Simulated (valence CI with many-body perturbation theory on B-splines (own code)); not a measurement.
**Hyperfine factors and g values of Ac⁵⁷⁺**

Computed by valence CI with perturbative core correlation (CI+MBPT): four valence electrons over a frozen Dirac-Fock core [Ar] 3d10, radial functions for each j: 11 s, 11 p, 10 d, 8 f, 5 g, 2 h, with the one-electron correlation potential Σ1, the two-electron term Σ2, the three-electron term Σ3, Breit, model QED; selected CI, second order for the rest, scaled by the run's own slope (own B-spline code, finite nucleus).

No measured spectrum was set against this ion. As an estimate, large intervals hold to a few tenths of a per cent, small ones and those within an open d or f shell to about a per cent. Among the levels kept, up to 450 cm⁻¹ of a level comes from second order outside the variational space, and about a tenth of that is noise between levels of different J, which matters for small intervals.

A/g_I is the dipole constant over the nuclear g factor μ/I (μ in nuclear magnetons, uniformly magnetised nucleus), B/Q the quadrupole constant per barn. Both hold the static response of the core; the bare values leave it out. Large factors of s and p1/2 electrons are usually good to 5 to 10 %; those of open d and f shells near neutrality can be off by tens of per cent, and small factors of p3/2, d and f electrons come from cancelling terms and can be off by a factor of two or in sign, in half-filled shells by more. B is blank for J = 1/2, where it vanishes, and for nearly pure S terms. Energies count from the lowest level. Levels with J = 0 are left out.

Levels are named by their leading jj configuration (3d3/2^4 stands for four electrons in 3d with j = 3/2), which in mixed levels can hold well under half, so a name can repeat and another be missing. Letters in brackets count levels of one name in rising energy.

| Level | E (Ry) | g | A/g_I (MHz) | A/g_I bare | B/Q (MHz/b) | B/Q bare |
| --- | --- | --- | --- | --- | --- | --- |
| (4s^2 4p1/2 4p3/2) J=1 | 18.683 | 1.494 | -227000 | -222000 | 130000 | 127000 |
| (4s^2 4p1/2 4p3/2) J=2 | 19.089 | 1.165 | 471000 | 458000 | 243000 | 237000 |
| (4s 4p1/2^2 4p3/2) J=2 | 28.801 | 1.525 | 1180000 | 1140000 | 247000 | 241000 |
| (4s 4p1/2^2 4p3/2) J=1 | 30.191 | 1.101 | -912000 | -887000 | 150000 | 146000 |
| (4s^2 4p1/2 4d3/2) J=2 | 33.891 | 0.755 | 427000 | 417000 | 53600 | 53100 |
| (4s^2 4p1/2 4d3/2) J=1 | 35.718 | 0.845 | -335000 | -324000 | 25100 | 24900 |
| (4s^2 4p3/2^2) J=2 | 38.088 | 1.319 | 124000 | 120000 | 16500 | 16100 |
| (4s^2 4p1/2 4d5/2) J=2 | 38.766 | 1.289 | -200000 | -193000 | 33500 | 33200 |
| (4s^2 4p1/2 4d5/2) J=3 | 38.858 | 1.109 | 276000 | 270000 | 36500 | 36200 |
| (4s 4p1/2^2 4d3/2) J=1 | 44.126 | 0.453 | -1010000 | -985000 | 23300 | 23100 |
| (4s 4p1/2^2 4d3/2) J=2 | 44.501 | 1.128 | 1110000 | 1080000 | 44400 | 44100 |
| (4s 4p1/2 4p3/2^2) J=2 [a] | 47.086 | 1.549 | 750000 | 729000 | 53900 | 52600 |
| (4s 4p1/2 4p3/2^2) J=3 | 47.952 | 1.320 | 1050000 | 1020000 | 8130 | 8020 |
| (4s 4p1/2^2 4d5/2) J=3 | 48.747 | 1.343 | 738000 | 720000 | 39400 | 39000 |
| (4s 4p1/2 4p3/2^2) J=1 [a] | 49.238 | 1.297 | 1210000 | 1170000 | -185000 | -180000 |
| (4s 4p1/2 4p3/2^2) J=2 [b] | 49.374 | 1.084 | -9160 | -9370 | -25900 | -25400 |
| (4s 4p1/2 4p3/2^2) J=1 [b] | 49.514 | 1.345 | 411000 | 399000 | 137000 | 133000 |
| (4s 4p1/2^2 4d5/2) J=2 | 49.518 | 1.032 | -672000 | -651000 | 27900 | 27800 |
| (4s^2 4p3/2 4d3/2) J=2 | 54.125 | 1.051 | 65400 | 64000 | -9400 | -9130 |
| (4s^2 4p3/2 4d3/2) J=3 | 54.289 | 1.085 | 102000 | 99500 | 286000 | 279000 |
| (4s^2 4p3/2 4d3/2) J=1 | 54.309 | 1.103 | 108000 | 106000 | -121000 | -118000 |
| (4s^2 4p1/2 4f5/2) J=3 | 55.187 | 0.818 | 257000 | 251000 | 15900 | 14400 |
| (4s^2 4p1/2 4f5/2) J=2 | 55.775 | 0.876 | -244000 | -236000 | 6070 | 5040 |
| (4s^2 4p1/2 4f7/2) J=3 | 56.743 | 1.196 | -168000 | -162000 | 6580 | 4730 |
| (4s^2 4p1/2 4f7/2) J=4 | 56.766 | 1.080 | 199000 | 195000 | 5280 | 3230 |
| (4s^2 4p3/2 4d5/2) J=4 | 57.091 | 1.243 | 61200 | 59900 | 314000 | 306000 |
| (4s^2 4p3/2 4d5/2) J=2 | 57.592 | 1.234 | 48800 | 48500 | -170000 | -166000 |
| (4s^2 4p3/2 4d5/2) J=3 | 58.762 | 1.204 | 66500 | 65200 | -6920 | -6210 |
| (4s^2 4p3/2 4d5/2) J=1 | 59.078 | 1.070 | -30700 | -27000 | 40600 | 39700 |
| (4p1/2^2 4p3/2^2) J=2 | 59.419 | 1.304 | 141000 | 137000 | 22700 | 22100 |
| (4s 4p1/2 4p3/2 4d3/2) J=1 [a] | 61.956 | 1.132 | 440000 | 428000 | -121000 | -119000 |
| (4s 4p1/2 4p3/2 4d3/2) J=2 [a] | 62.007 | 1.083 | 354000 | 344000 | -50500 | -49300 |
| (4s 4p1/2 4p3/2 4d3/2) J=3 [a] | 62.280 | 1.133 | 654000 | 637000 | 79300 | 77500 |
| (4s 4p1/2 4p3/2 4d3/2) J=4 | 63.083 | 1.162 | 794000 | 772000 | 243000 | 238000 |

Q: Take the isotope of mass number 227, with I = 3/2, μ = 1.1 μN and Q = 1.74 b. What is the hyperfine structure of (4s 4p1/2^2 4p3/2) J=2?

A: From the table A = 862000 MHz, B = 430000 MHz. Shifts from the centre of gravity in MHz: F = 1/2: -3500000, F = 3/2: -2590000, F = 5/2: -700000, F = 7/2: 2690000.

The run behind this took 2.3 min of wall time on one thread of Arm Neoverse V2. The host was shared with other jobs.
